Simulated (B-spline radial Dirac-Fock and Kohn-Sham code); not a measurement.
# Photoemission from Pu at 2370 eV, detector at θ = 60°, φ = 180°

System: the Pu atom in the configuration 1s2 2s2 2p6 3s2 3p6 3d10 4s2 4p6 4d10 4f14 5s2 5p6 5d10 5f6 6s2 6p6 7s2. Method: Dirac-Hartree-Slater photoionisation with a Latter tail; cross sections with all multipoles, angular parameters from the dipole term and its interference with E2. Computed with a radial finite-basis atomic code. Thresholds are tabulated edges, those marked * orbital energies of the model. For linearly polarised light dσ/dΩ = σ/(4π) [1 + β P₂(cos θ) + (δ + γ cos²θ) sin θ cos φ], with θ from the polarisation vector and φ the angle between the beam and the projection of the electron momentum on the plane normal to the polarisation. The dipole factor is 1 + βP₂ and the non-dipole term is the rest of the bracket. Open shells are filled statistically over j.

```
subshell  threshold (eV)  σ (kb)     β      γ       δ  dipole factor  non-dipole term  dσ/dΩ (kb/sr)
      4s          1559.0    15.9  1.57   0.98   0.003          0.803           -0.215          0.742
   4p1/2          1380.0    16.8  1.24   0.77   0.035          0.845           -0.196          0.867
   4p3/2          1123.0    58.9  1.26   0.36   0.015          0.843           -0.092           3.52
   4d3/2           846.0    80.2  1.05  -0.02   0.009          0.868           -0.004           5.52
   4d5/2           798.0     116  1.24  -0.05   0.009          0.846           +0.002           7.81
   4f5/2           436.0    85.2  1.05   0.23   0.092          0.869           -0.128           5.02
   4f7/2           424.0     107  1.05   0.25   0.092          0.869           -0.133           6.26
      5s           350.0    5.22  1.67   0.64  -0.001          0.791           -0.138          0.271
   5p1/2           283.0    5.39  1.58   0.45  -0.012          0.803           -0.088          0.307
   5p3/2           213.0    15.4  1.49   0.18  -0.006          0.814           -0.034          0.957
   5d3/2           113.0    15.9  1.28  -0.04   0.008          0.841           +0.002           1.07
   5d5/2           102.0    22.4  1.39  -0.04   0.009          0.826           +0.002           1.47
   5f5/2           6.74*    3.16  1.12   0.28   0.085          0.860           -0.136          0.182
   5f7/2           5.56*    3.84  1.11   0.31   0.086          0.861           -0.141          0.220
      6s          52.59*    1.11  1.69   0.58  -0.002          0.789           -0.124         0.0589
   6p1/2          33.38*   0.972  1.62   0.39  -0.014          0.797           -0.072         0.0561
   6p3/2          22.85*    2.40  1.53   0.15  -0.007          0.809           -0.027          0.150
      7s           5.21*  0.0957  1.69   0.57  -0.002          0.788           -0.122        0.00507
```
